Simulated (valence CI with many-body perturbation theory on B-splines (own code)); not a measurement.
# Energy levels of Ts¹¹²⁺

Calculated by configuration interaction combined with many-body perturbation theory (CI+MBPT): three valence electrons over a frozen Dirac-Fock core [He], a basis of 11 s, 11 p, 9 d, 7 f, 5 g, 2 h, 1 i functions for each j, with the one-electron correlation potential Σ1 (screened to all orders), the two-electron term Σ2, the three-electron term Σ3, Breit, model QED; selected single and double excitations, second order for the rest (own B-spline code, finite nucleus).

No measured spectrum was set against this ion. As an estimate, large intervals hold to a few tenths of a per cent, small ones and those within an open d or f shell to about a per cent. The start configuration was taken from a lighter ion of the sequence.

Levels 91 to 99 of 99, with energies above the lowest level, (2s^2 2p1/2) J=1/2. "Leading %" is the weight of the configuration and term that name the level; weights of strongly mixed levels are sums over their largest components and can fall short. In the jj column 3d3/2^4 stands for four electrons in 3d with j = 3/2.

```tsv
No.	Configuration	Term	J	E (× 10³ cm⁻¹)	Leading %	Second component	g	Leading jj
91	2s2p3p	²D	3/2	411120	54	18 % 2s2p3p ⁴D	0.929	2s 2p3/2 3p1/2 (91 %)
92	2p²3s	⁴P	3/2	411750	87	7 % 2p²3s ²D	1.569	2p1/2 2p3/2 3s (98 %)
93	2p²3s	²D	5/2	411790	65	33 % 2p²3s ⁴P	1.232	2p1/2 2p3/2 3s (98 %)
94	2p²3s	²P	1/2	411980	59	29 % 2p²3s ⁴P	1.246	2p1/2 2p3/2 3s (88 %)
95	2p²3s	²D	3/2	411980	56	36 % 2p²3s ²P	0.890	2p1/2 2p3/2 3s (92 %)
96	2p²3p	⁴D°	3/2	412090	51	24 % 2p²3p ²D°	1.056	2p1/2 2p3/2 3p1/2 (100 %)
97	2p²3p	²F°	5/2	412090	52	30 % 2p²3p ²D°	0.964	2p1/2 2p3/2 3p1/2 (100 %)
98	2p²3p	⁴P°	1/2	412090	50	28 % 2p²3p ⁴D°	1.690	2p1/2 2p3/2 3p1/2 (100 %)
99	2p²3p	²P°	3/2	413400	44	21 % 2p²3p ²D°	1.237	2p1/2 2p3/2 3p1/2 (98 %)
```

Time and hardware: the calculation behind this took 2.1 min (wall time) on one thread of Arm Neoverse V1. The host was shared with other jobs.
